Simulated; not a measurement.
Consider the ligand exchange at the Si–S bond: `C#CS[SiH3]` + `[AlH2][NH][SiH3]` → `[AlH2][N]([SiH3])[SiH3]` + `C#CS`.

Calculated with an electronic-structure code (gas phase, PBE0-D4/def2-TZVP geometries, no zero-point term in ΔE). CCSD(T)/CBS adds triple-zeta CCSD(T) − MP2 to the extrapolated MP2 energy (def2 sets, frozen cores). This one scheme is used for every species. DFT in def2-TZVPP. B3LYP here is the variant with VWN-RPA as its local correlation; programs differ in this. One conformer a species, not always the lowest.

`C#CS[SiH3]`:

```xyz
8

C     0.749   -0.097   -2.210
C     0.526   -0.666   -1.172
S     0.229   -1.497    0.259
Si   -0.494    0.203    1.369
H     0.947    0.404   -3.128
H     0.566    1.233    1.459
H    -1.700    0.758    0.711
H    -0.824   -0.338    2.711
```

`[AlH2][NH][SiH3]`:

```xyz
9

Al   -0.420    1.726    0.132
N     0.542    0.231    0.251
Si    0.116   -1.383   -0.192
H    -1.883    1.624   -0.457
H     0.256    3.070    0.626
H     1.475    0.330    0.632
H     1.023   -1.937   -1.236
H    -1.270   -1.344   -0.726
H     0.162   -2.316    0.969
```

`[AlH2][N]([SiH3])[SiH3]`:

```xyz
12

Al    0.079    0.542    1.877
N     0.006    0.044    0.154
Si   -1.257    0.617   -0.894
Si    1.197   -1.026   -0.523
H     1.263   -0.021    2.760
H    -1.044    1.513    2.415
H    -2.049   -0.519   -1.439
H    -0.687    1.364   -2.049
H    -2.156    1.517   -0.127
H     2.173   -1.400    0.531
H     1.919   -0.371   -1.648
H     0.556   -2.260   -1.057
```

`C#CS`:

```xyz
5

C    -0.027   -1.054   -0.672
C    -0.164    0.014   -0.134
S    -0.466    1.525    0.532
H     0.105   -2.001   -1.140
H     0.551    1.516    1.414
```

Question: Is it downhill or uphill in electronic energy at CCSD(T)/CBS, and by how much? (Estimate.)

Answer: Computed: Uphill: ΔE = +6.0 kJ/mol.

Question: What do these levels give: B3LYP, LC-ωPBE, RPA@PBE/def2-TZVPP, HF/def2-SVP, CCSD(T)/def2-SVP, CCSD/def2-TZVPP? (An estimate is asked.)

Answer: the program gave: B3LYP 13.0, LC-ωPBE 9.8, RPA@PBE/def2-TZVPP 1.2, HF/def2-SVP 4.1, CCSD(T)/def2-SVP 0.2, CCSD/def2-TZVPP 3.8 kJ/mol.

Largest T1 diagnostic among the species: 0.013.

Leaving LDA and LC-ωPBE aside and taking each functional with its dispersion term where it has one, the values, not all of them listed here, spread over 10.8 kJ/mol, from BHLYP-D4 to PBE-D4. LDA lies −8.0 kJ/mol from PBE without D4. At CCSD(T), def2-SVP lies −5.9 kJ/mol from the extrapolated value and def2-TZVPP −1.8 kJ/mol. The D4 term adds −5.6 kJ/mol with B3LYP and −3.1 kJ/mol with PBE0; it sums over pairs of atoms, weighted by their polarisabilities, and B3LYP, whose exchange is more repulsive, gets the larger term.

Wall-clock times of runs on species here (5 to 12 atoms): CCSD(T)/def2-SVP single point (4 runs), 0.8 to 2.8 s each; PBE-D4/def2-TZVPP single point (4 runs), 1.7 to 3.5 s each; BHLYP-D4/def2-TZVPP single point (4 runs), 1.9 to 4 s each; LC-wPBE/def2-TZVPP single point (3 runs), 1.9 to 3.5 s each; CCSD(T)/def2-TZVPP single point (4 runs), 11 to 71 s each; PBE0-D4/def2-TZVP vibrational analysis (4 runs), 43 s to 2.4 min each. They ran on 2 to 4 threads of Arm Neoverse V1 or Intel Xeon 6975P-C (where recorded). Some hosts were shared, and the program was a development build.
